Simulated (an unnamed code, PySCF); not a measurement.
Pair of molecules: dimethyl selenide (SMILES C[Se]C) (first 9 atoms) with NH3 (SMILES N); geometry from B3LYP-D3(BJ)/def2-TZVP.
(charge 0, multiplicity 1):
| atom | x (Å) | y (Å) | z (Å) |
|---|---|---|---|
| C | -0.7987 | 0.0632 | -1.8323 |
| Se | -0.6052 | 0.3573 | 0.0973 |
| C | 1.3183 | 0.7299 | 0.1027 |
| H | -0.1782 | -0.7731 | -2.1477 |
| H | -1.8452 | -0.1698 | -2.0179 |
| H | -0.5251 | 0.9642 | -2.3773 |
| H | 1.8596 | -0.1130 | -0.3225 |
| H | 1.5866 | 0.8564 | 1.1492 |
| H | 1.5251 | 1.6379 | -0.4597 |
| N | 0.4057 | 0.1557 | 3.4034 |
| H | 0.8011 | -0.2147 | 4.2600 |
| H | -0.3400 | 0.7918 | 3.6624 |
| H | -0.0232 | -0.6159 | 2.9034 |

Interaction energies are E(AB) − E(A) − E(B) at the monomers' geometry in the complex; basis-set methods are counterpoise corrected.

Frozen-core correlation. Filled d and f shells under p-block atoms count as core. CBS: X⁻³ extrapolation of the correlation energy, Hartree–Fock from the larger set.

Run with the unnamed code with Gaussian orbitals; PySCF for the dispersion terms. Values without a source in brackets are computed.

PBE/def2-TZVPPD gives -8.2 kJ/mol for the interaction energy.

**Question.** Predict the shift from PBE, with its sign, for: PBE-D3(BJ)/def2-TZVPPD, r2SCAN/def2-TZVPPD, B3LYP/def2-TZVPPD, wB97M-V/def2-TZVPPD, B2PLYP/def2-TZVPPD, MP2/CBS(aug-cc-pVDZ, aug-cc-pVTZ), MP2/CBS(aug-cc-pVDZ, aug-cc-pVTZ) + ΔCCSD(T)/aug-cc-pVDZ.

**Answer.** PBE-D3(BJ)/def2-TZVPPD -4.6; r2SCAN/def2-TZVPPD -1.9; B3LYP/def2-TZVPPD 3.6; wB97M-V/def2-TZVPPD -3.5; B2PLYP/def2-TZVPPD 0.8; MP2/CBS(aug-cc-pVDZ, aug-cc-pVTZ) -4.1; MP2/CBS(aug-cc-pVDZ, aug-cc-pVTZ) + ΔCCSD(T)/aug-cc-pVDZ -3.7 kJ/mol. 2 of 7 lie above PBE; the widest gap is to PBE-D3(BJ)/def2-TZVPPD.
